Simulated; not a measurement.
# Energy profile

The step: CH₅N ([CH3][NH2]) + BH₃S ([BH2][SH]) → CH₆BN ([BH2][NH][CH3]) + H₂S; bonds formed: S2–H5; dative contacts that become bonds: B1–N6; bonds broken: B1–S2, H5–N6 (atoms numbered as in the saddle structure below).

```json
{"atom": "B1", "x (Å)": "-1.1223", "y (Å)": "-0.4548", "z (Å)": "-0.1507"}
{"atom": "S2", "x (Å)": "-0.5993", "y (Å)": "-1.3886", "z (Å)": "1.7776"}
{"atom": "H3", "x (Å)": "-0.8224", "y (Å)": "-1.2778", "z (Å)": "-0.9698"}
{"atom": "H4", "x (Å)": "-2.2819", "y (Å)": "-0.2131", "z (Å)": "0.0345"}
{"atom": "H5", "x (Å)": "-0.0768", "y (Å)": "-0.0614", "z (Å)": "1.3513"}
{"atom": "N6", "x (Å)": "-0.1846", "y (Å)": "0.7195", "z (Å)": "0.0279"}
{"atom": "C7", "x (Å)": "1.0516", "y (Å)": "0.7706", "z (Å)": "-0.7296"}
{"atom": "H8", "x (Å)": "0.5017", "y (Å)": "-2.0296", "z (Å)": "1.3530"}
{"atom": "H9", "x (Å)": "-0.6396", "y (Å)": "1.6193", "z (Å)": "0.0832"}
{"atom": "H10", "x (Å)": "1.6046", "y (Å)": "-0.1605", "z (Å)": "-0.5827"}
{"atom": "H11", "x (Å)": "0.8839", "y (Å)": "0.8838", "z (Å)": "-1.8067"}
{"atom": "H12", "x (Å)": "1.6852", "y (Å)": "1.5926", "z (Å)": "-0.3879"}
```

Electronic energies by CCSD(T) at an estimated basis limit (MP2 extrapolated from triple and quadruple zeta, plus CCSD(T) − MP2 in triple zeta), on PBE0-D4/def2-TZVP structures; CH8BNS, closed shell; no counterpoise correction. Program: an electronic-structure code. Basis: def2-TZVPP and def2-QZVPP. Cores are frozen in the correlated methods. Extrapolation: Hartree–Fock as exp(−7.88 √X), correlation as X^−2.97.

Task: Give the profile in eV, counted from the separated reactants. (An estimate is asked for; the value comes from the calculation.)

Result: The calculation gives:
| point | eV |
| --- | --- |
| separated: BH3S (linked as [BH2][SH]; B1, S2, H3, H4, H8; singlet) + CH5N (linked as [CH3][NH2]; H5, N6, C7, H9, H10, H11, H12; singlet) | 0.000 |
| start structure | -1.133 |
| saddle | 0.359 |
| end structure | -0.692 |
| separated: CH6BN (linked as [BH2][NH][CH3]; B1, H3, H4, N6, C7, H9, H10, H11, H12; singlet) + H2S (S2, H5, H8; singlet) | -0.606 |

T1 diagnostic: at most 0.015.

For scale, one of the runs: CCSD(T)/def2-TZVPP, 247 basis functions (an equivalent command: `dft run in.yaml --threads 4`). Hardware: 4 CPU threads, shared host. Wall time 93 s; peak host memory 5.1 GiB.
